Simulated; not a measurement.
Start from `C[N]=[W]([OH])(=[N]C)[O]C` and change one atom or group to get `C[N]=[W](=[N]C)([O]C)[O]C`.

PBE0-D4/def2-TZVP geometries, multiplicity 1. Each molecule was computed in one conformer, which needn't be the lowest.

Elements past krypton have def2 core potentials.

```tsv
property	`C[N]=[W]([OH])(=[N]C)[O]C`
HOMO–LUMO gap (PBE0/def2-TZVPP) / eV	6.41
HOMO energy (ωB97M-V/def2-TZVPP) / eV	-8.82
size of the dipole moment (B3LYP/def2-TZVPP) / D	1.33
size of the dipole moment (PBE/def2-TZVPP) / D	1.26
HOMO energy (B3LYP/def2-TZVPP) / eV	-6.40
HOMO energy (PBE/def2-TZVPP) / eV	-5.34
```

What does the change do to each property? (Estimate.)

The program gave:
```json
{"property": "HOMO–LUMO gap (PBE0/def2-TZVPP) / eV", "`C[N]=[W](=[N]C)([O]C)[O]C`": "6.35", "shift": "-0.06"}
{"property": "HOMO energy (ωB97M-V/def2-TZVPP) / eV", "`C[N]=[W](=[N]C)([O]C)[O]C`": "-8.68", "shift": "0.14"}
{"property": "size of the dipole moment (B3LYP/def2-TZVPP) / D", "`C[N]=[W](=[N]C)([O]C)[O]C`": "0.98", "shift": "-0.35"}
{"property": "size of the dipole moment (PBE/def2-TZVPP) / D", "`C[N]=[W](=[N]C)([O]C)[O]C`": "0.95", "shift": "-0.31"}
{"property": "HOMO energy (B3LYP/def2-TZVPP) / eV", "`C[N]=[W](=[N]C)([O]C)[O]C`": "-6.27", "shift": "0.13"}
{"property": "HOMO energy (PBE/def2-TZVPP) / eV", "`C[N]=[W](=[N]C)([O]C)[O]C`": "-5.22", "shift": "0.12"}
```

With PBE0 the HOMO rises by 0.13 eV and the LUMO rises by 0.07 eV, so the gap narrows by about 0.06 eV. PBE moves the HOMO by 0.12 eV and ωB97M-V by 0.14 eV. Dipoles are sizes alone; their direction can turn.

B3LYP here is the variant with VWN-RPA as its local correlation; programs differ in this.

Positive LUMOs are unbound, so they and the gaps depend on the basis.

Wall-clock times of runs on species here (18 to 21 atoms): wB97M-V/def2-TZVPP single point (2 runs), 5.5 to 13 s each; PBE0-D4/def2-TZVPP single point (2 runs), 9.5 to 13 s each; B97M-V/def2-TZVPP single point (2 runs), 11 to 13 s each; PBE0-D4/def2-TZVP relaxation (2 runs), 63 s to 2.4 min each. They ran on one NVIDIA H100 GPU, with 4 threads of AMD EPYC 7R13. The hosts and some GPUs were shared, so the times are rough. The program was a development build.
